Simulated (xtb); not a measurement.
xtb input (GFN1-xTB):

```bash
xtb mol.xyz --gfn 1 --sp --chrg 0 --uhf 0
```
mol.xyz:
```
4

Ca     0.16818963     0.03966886     0.10784314
F      0.89604762     0.79497334    -1.62098023
O     -1.19157903    -0.83678527     1.32656272
H     -1.89558885    -1.25385498     1.81945753
```

Output:

```
           -------------------------------------------------
          |                Calculation Setup                |
           -------------------------------------------------

           -------------------------------------------------
          |                 G F N 1 - x T B                 |
           -------------------------------------------------

        Reference                      10.1021/acs.jctc.7b00118
      * Hamiltonian:
        H0-scaling (s, p, d)           1.850000    2.250000    2.000000
        zeta-weighting                 0.000000
      * Dispersion:
        s8                             2.400000
        a1                             0.630000
        a2                             5.000000
        s9                             0.000000
      * Repulsion:
        kExp                           1.500000
        rExp                           1.000000
      * Coulomb:
        alpha                          2.000000
        third order                    atomic
        anisotropic                    false
      * Halogen bond correction:
        rad-scale                      1.300000
        damping                        0.440000

          ...................................................
          :                      SETUP                      :
          :.................................................:
          :  # basis functions                  20          :
          :  # atomic orbitals                  19          :
          :  # shells                            9          :
          :  # electrons                        16          :
          :  # halogen bonds                     0          :
          :  max. iterations                   250          :
          :  Hamiltonian                  GFN1-xTB          :
          :  restarted?                      false          :
          :  GBSA solvation                  false          :
          :  PC potential                    false          :
          :  electronic temp.          300.0000000     K    :
          :  accuracy                    1.0000000          :
          :  -> integral cutoff          0.2500000E+02      :
          :  -> integral neglect         0.1000000E-07      :
          :  -> SCF convergence          0.1000000E-05 Eh   :
          :  -> wf. convergence          0.2000000E-04 e    :
          :  Broyden damping             0.4000000          :
          :  net charge                          0          :
          :  unpaired electrons                  0          :
          ...................................................

 iter      E             dE          RMSdq      gap      omega  full diag
   1    -10.6189841 -0.106190E+02  0.856E+00    0.74       0.0  T
   2    -10.9586856 -0.339701E+00  0.698E+00    6.71       1.0  T
   3    -11.0495552 -0.908696E-01  0.466E+00    4.82       1.0  T
   4     -9.3716103  0.167794E+01  0.159E+01    0.65       1.0  T
   5    -11.0041681 -0.163256E+01  0.362E+00    1.48       1.0  T
   6    -11.0774924 -0.733243E-01  0.179E+00    4.03       1.0  T
   7    -11.0885078 -0.110154E-01  0.121E+00    3.60       1.0  T
   8    -11.0894590 -0.951175E-03  0.114E+00    3.56       1.0  T
   9    -11.0912904 -0.183142E-02  0.983E-01    3.47       1.0  T
  10    -11.0930240 -0.173360E-02  0.796E-01    3.36       1.0  T
  11    -11.0957928 -0.276877E-02  0.339E-01    3.06       1.0  T
  12    -11.0963895 -0.596769E-03  0.938E-02    2.88       1.0  T
  13    -11.0964423 -0.527935E-04  0.993E-03    2.83       5.0  T
  14    -11.0964429 -0.594672E-06  0.381E-03    2.82      13.1  T
  15    -11.0964430 -0.722801E-07  0.100E-03    2.82      49.8  T
  16    -11.0964430 -0.510880E-08  0.213E-04    2.82     234.4  T
  17    -11.0964430 -0.163849E-09  0.112E-04    2.82     446.5  T
  18    -11.0964430 -0.700187E-10  0.128E-05    2.82    3918.6  T

   *** convergence criteria satisfied after 18 iterations ***

         #    Occupation            Energy/Eh            Energy/eV
      -------------------------------------------------------------
         1        2.0000           -0.6805616             -18.5190
         2        2.0000           -0.6613872             -17.9973
         3        2.0000           -0.4991448             -13.5824
         4        2.0000           -0.4241180             -11.5408
         5        2.0000           -0.4231132             -11.5135
         6        2.0000           -0.4049633             -11.0196
         7        2.0000           -0.4039879             -10.9931
         8        2.0000           -0.4026338             -10.9562 (HOMO)
         9                         -0.2989670              -8.1353 (LUMO)
        10                         -0.1423436              -3.8734
        11                         -0.1423094              -3.8724
        12                         -0.1027656              -2.7964
        13                         -0.0997056              -2.7131
       ...                                ...                  ...
        19                          0.5499764              14.9656
      -------------------------------------------------------------
                  HL-Gap            0.1036668 Eh            2.8209 eV
             Fermi-level           -0.3508004 Eh           -9.5458 eV

 SCC (total)                   0 d,  0 h,  0 min,  0.003 sec
 SCC setup                      ...        0 min,  0.000 sec (  2.672%)
 Dispersion                     ...        0 min,  0.000 sec (  1.343%)
 classical contributions        ...        0 min,  0.000 sec (  0.620%)
 integral evaluation            ...        0 min,  0.001 sec ( 18.592%)
 iterations                     ...        0 min,  0.002 sec ( 52.056%)
 molecular gradient             ...        0 min,  0.001 sec ( 20.881%)
 printout                       ...        0 min,  0.000 sec (  3.522%)

         :::::::::::::::::::::::::::::::::::::::::::::::::::::
         ::                     SUMMARY                     ::
         :::::::::::::::::::::::::::::::::::::::::::::::::::::
         :: total energy             -11.070501355323 Eh    ::
         :: gradient norm              0.034348759451 Eh/a0 ::
         :: HOMO-LUMO gap              2.820916670617 eV    ::
         ::.................................................::
         :: SCC energy               -11.096442998552 Eh    ::
         :: -> electrostatic           0.149381812823 Eh    ::
         :: repulsion energy           0.026437073086 Eh    ::
         :: dispersion energy         -0.000495429857 Eh    ::
         :: halogen bond corr.         0.000000000000 Eh    ::
         :: add. restraining           0.000000000000 Eh    ::
         :: total charge              -0.000000000000 e     ::
         :::::::::::::::::::::::::::::::::::::::::::::::::::::

           -------------------------------------------------
          |                Property Printout                |
           -------------------------------------------------

    * Orbital Energies and Occupations

         #    Occupation            Energy/Eh            Energy/eV
      -------------------------------------------------------------
         1        2.0000           -0.6805616             -18.5190
         2        2.0000           -0.6613872             -17.9973
         3        2.0000           -0.4991448             -13.5824
         4        2.0000           -0.4241180             -11.5408
         5        2.0000           -0.4231132             -11.5135
         6        2.0000           -0.4049633             -11.0196
         7        2.0000           -0.4039879             -10.9931
         8        2.0000           -0.4026338             -10.9562 (HOMO)
         9                         -0.2989670              -8.1353 (LUMO)
Note: The following floating-point exceptions are signalling: IEEE_DENORMAL
normal termination of xtb
        10                         -0.1423436              -3.8734
        11                         -0.1423094              -3.8724
        12                         -0.1027656              -2.7964
        13                         -0.0997056              -2.7131
        14                         -0.0790251              -2.1504
        15                         -0.0526376              -1.4323
        16                         -0.0431209              -1.1734
        17                          0.0967256               2.6320
        18                          0.3225496               8.7770
        19                          0.5499764              14.9656
      -------------------------------------------------------------
                  HL-Gap            0.1036668 Eh            2.8209 eV
             Fermi-level           -0.3508004 Eh           -9.5458 eV

  Mulliken/CM5 charges         n(s)   n(p)   n(d)
     1Ca    0.93145  1.26177   0.216  0.212  0.640
     2F    -0.50834 -0.64641   1.846  5.662  0.000
     3O    -0.72438 -1.08628   1.697  5.027  0.000
     4H     0.30128  0.47093   0.699  0.000  0.000

Wiberg/Mayer (AO) data.
largest (>0.10) Wiberg bond orders for each atom

 ---------------------------------------------------------------------------
     #   Z sym  total        # sym  WBO       # sym  WBO       # sym  WBO
 ---------------------------------------------------------------------------
     1  20 Ca   1.914 --     3 O    1.010     2 F    0.888
     2   9 F    0.913 --     1 Ca   0.888
     3   8 O    1.932 --     1 Ca   1.010     4 H    0.897
     4   1 H    0.914 --     3 O    0.897
 ---------------------------------------------------------------------------

Topologies differ in total number of bonds
Writing topology from bond orders to xtbtopo.mol

 dipole moment from electron density (au)
     X       Y       Z
   0.2448  -0.2503   1.3157  total (Debye):    3.461

           -------------------------------------------------
          | TOTAL ENERGY              -11.070501355323 Eh   |
          | GRADIENT NORM               0.034348759451 Eh/α |
          | HOMO-LUMO GAP               2.820916670617 eV   |
           -------------------------------------------------

------------------------------------------------------------------------
------------------------------------------------------------------------
 total:
 SCF:
```
